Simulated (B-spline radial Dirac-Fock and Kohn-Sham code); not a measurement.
## Form factor and incoherent scattering function of Po⁴²⁺

System: Po⁴²⁺, [Kr] 4d6.

Input of the calculation (task.json; shells as n, l, electrons):

```json
{"items": [{
  "Z": 84,
  "q": 42,
  "cfg": [[1, 0, 2], [2, 0, 2], [2, 1, 6], [3, 0, 2], [3, 1, 6], [3, 2, 10], [4, 0, 2], [4, 1, 6], [4, 2, 6]],
  "A": 209,
  "rrms": 5.5628,
  "do": ["scatter"],
  "s": [0.0, 0.05, 0.1, 0.15, 0.2, 0.25, 0.3, 0.35, 0.4, 0.45, 0.5, 0.6, 0.7, 0.8, 0.9, 1.0, 1.1, 1.2, 1.4, 1.6, 1.8, 2.0, 2.5, 3.0, 3.5, 4.0, 5.0, 6.0],
  "pz": [0, 0.1, 0.2, 0.3, 0.4, 0.5, 0.6, 0.8, 1.0, 1.2, 1.4, 1.6, 1.8, 2.0, 2.5, 3.0, 4.0, 5.0, 7.0, 10.0, 15.0, 20.0, 30.0, 40.0, 60.0, 100.0],
  "hv_scatter": [2000, 17479.3, 20000, 30000, 50000, 100000, 200000, 1000000]
}]}
```

Command: `python xray_run.py task.json out`

These are calculated numbers from a B-spline atomic structure program; the model is configuration-average Dirac-Fock orbitals. f₀ is the Fourier transform of the spherical electron density, S the Waller-Hartree incoherent function, and s = sin θ/λ. The electron scattering factor follows from the Mott-Bethe formula f_e = 0.023934 Å⁻¹·(Z − f₀)/s².

```
s (Å⁻¹)      f₀       S  f_e (Å)
      0  42.000   0.000        –
   0.05  41.953   0.041  402.543
    0.1  41.812   0.161  100.974
   0.15  41.578   0.360   45.125
    0.2  41.255   0.634   25.576
   0.25  40.846   0.978   16.526
    0.3  40.355   1.386   11.607
   0.35  39.787   1.852    8.638
    0.4  39.149   2.369    6.709
   0.45  38.447   2.930    5.384
    0.5  37.688   3.526    4.434
    0.6  36.030   4.799    3.189
    0.7  34.235   6.133    2.431
    0.8  32.364   7.485    1.931
    0.9  30.474   8.821    1.582
      1  28.614  10.121    1.326
    1.1  26.826  11.374    1.131
    1.2  25.141  12.575    0.978
    1.4  22.155  14.822    0.755
    1.6  19.718  16.872    0.601
    1.8  17.780  18.733    0.489
      2  16.234  20.405    0.405
    2.5  13.342  23.818    0.271
      3  10.990  26.425    0.194
    3.5   8.945  28.548    0.147
      4   7.333  30.334    0.115
      5   5.447  33.132    0.075
      6   4.578  35.166    0.053
```

f₀ starts at the number of electrons, 42, and has fallen to half at s ≈ 1.49 Å⁻¹. The sum of ⟨r²⟩ over the electrons is 2.565 bohr². For an ion f_e diverges as s goes to zero, because of the net charge.
